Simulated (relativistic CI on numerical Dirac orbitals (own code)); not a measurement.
Radial Dirac CI calculation of Ti IX.

Command:

```sh
python run_levels.py task.json out
```

Input:

```
atom Ti  Z=22  charge=8  electrons=14
nucleus A=48  rms_radius_fm=3.2329
hamiltonian dirac-coulomb  breit=on  qed=on  c_scale=1
orbitals kli  potential=per-configuration
slater_scale 1
correlation none
mixing on
grid step=0.0125 r_max=11.4
scf mixing=0.4 start=previous max_iterations=150 tolerance=2e-08 node_fill=0.01
configurations
  [Ne] 3s2 3p2
end
```

Output:

```
SCF 1: [Ne] 3s2 3p2
 iter      energy (Ha)   residual   last orbital (Ha)
    1      -824.337424   1.97e+00     -5.67491
    2      -829.261599   9.12e-01     -6.32947
    3      -830.330761   5.36e-02     -6.94945
    4      -830.332586   3.20e-02     -7.00076
    5      -830.336325   1.12e-03     -6.97183
    6      -830.336433   4.29e-04     -6.97015
    7      -830.336405   9.70e-06     -6.97058
    8      -830.336406   8.85e-07     -6.97061
    9      -830.336406   1.59e-07     -6.97061
   10      -830.336406   9.44e-10     -6.97061
orbital energies (Ha): 1s -185.9131  2s -26.5848  2p1/2 -23.3613  2p3/2 -23.1458  3s -7.9281  3p1/2 -7.0054  3p3/2 -6.9706
configuration averages (Ha): Dirac-Coulomb, Breit, QED
  3p2                           -830.336406    0.260245    0.176335
levels: no., configuration, term, J, E (cm-1), weight
   1 3p2                    3P   0                0.0  0.99
   2 3p2                    3P   1             3048.1  1.00
   3 3p2                    3P   2             7361.0  0.98
   4 3p2                    1D   2            32236.5  0.98
   5 3p2                    1S   0            71950.7  0.99
lowest total energy -829.984600 Ha
end: converged
```

Against the reference input this run has: nuclear radius 3.2329 fm, start potential previous, node fill of the KLI weights 0.01. The reference run ends at -829.985009 Ha with Breit and QED terms. With a changed speed of light or nuclear radius the levels are not those of the real ion, and the QED model is not rescaled.
